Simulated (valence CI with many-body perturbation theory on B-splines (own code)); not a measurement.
**Bk⁷⁴⁺: calculated level list**

Calculated by configuration interaction combined with many-body perturbation theory (CI+MBPT): five valence electrons over a frozen Dirac-Fock core [Ar], radial functions for each j: 7 s, 7 p, 8 d, 6 f, 4 g, 1 h, with the one-electron correlation potential Σ1, the two-electron term Σ2, the three-electron term Σ3, Breit, model QED; selected CI, second order for the rest (own B-spline code, finite nucleus).

The last digits are not significant, and no measured levels were compared; by estimate large intervals hold to a few tenths of a per cent, small ones and those within an open d or f shell to about a per cent. The list stops below the first excitations out of the core. Only levels of the ground parity were solved; by the run's estimate the other parity begins above the list, which can be wrong where configurations are misplaced.

Levels 1 to 10 of 10, with energies above the lowest level, (3d3/2^4 3d5/2) J=5/2. "Leading %" is the weight of the configuration and term that name the level; weights of strongly mixed levels are sums over their largest components and can fall short. In the jj column 3d3/2^4 stands for four electrons in 3d with j = 3/2. Lifetimes count E1, E2, E3, M1 and M2 decay at the calculated energies, and are blank where another channel may lead or the interval is too uncertain; long ones can be off by a factor of two.

| No. | Configuration | Term | J | E (cm⁻¹) | Leading % | Leading jj | Lifetime |
| --- | --- | --- | --- | --- | --- | --- | --- |
| 1 | 3d⁵ | ²D | 5/2 | 0 | 29 | 3d3/2^4 3d5/2 (100 %) |  |
| 2 | 3d⁵ | ⁶S | 5/2 | 1916600 | 28 | 3d3/2^3 3d5/2^2 (99 %) | 5.06 ns |
| 3 | 3d⁵ | ²H | 11/2 | 2031600 | 48 | 3d3/2^3 3d5/2^2 (100 %) |  |
| 4 | 3d⁵ | ⁴G | 7/2 | 2033000 | 29 | 3d3/2^3 3d5/2^2 (100 %) | 12.2 ns |
| 5 | 3d⁵ | ⁴D | 3/2 | 2067100 | 36 | 3d3/2^3 3d5/2^2 (100 %) | 5.80 ns |
| 6 | 3d⁵ | ²G | 9/2 | 2111300 | 38 | 3d3/2^3 3d5/2^2 (100 %) | 22.7 μs |
| 7 | 3d⁵ | ²D | 5/2 | 2166500 | 42 | 3d3/2^3 3d5/2^2 (99 %) | 739 ns |
| 8 | 3d⁵ | ²F | 7/2 | 2210800 | 39 | 3d3/2^3 3d5/2^2 (100 %) | 188 ns |
| 9 | 3d⁵ | ²S | 1/2 | 2238400 | 38 | 3d3/2^3 3d5/2^2 (99 %) | 5.08 μs |
| 10 | 3d⁵ | ²D | 3/2 | 2447900 | 68 | 3d3/2^3 3d5/2^2 (99 %) | 126 ns |

The ionisation energy to 3d⁴ ³P0 of the next ion comes out as 9421.6 eV (NIST: 9420 ± 90 eV (theoretical)). All 10 levels together are meant to be complete up to 2919600 cm⁻¹.

Time and hardware: the calculation behind this took 86 s of wall time on one thread of Arm Neoverse V1. The host was shared with other jobs.
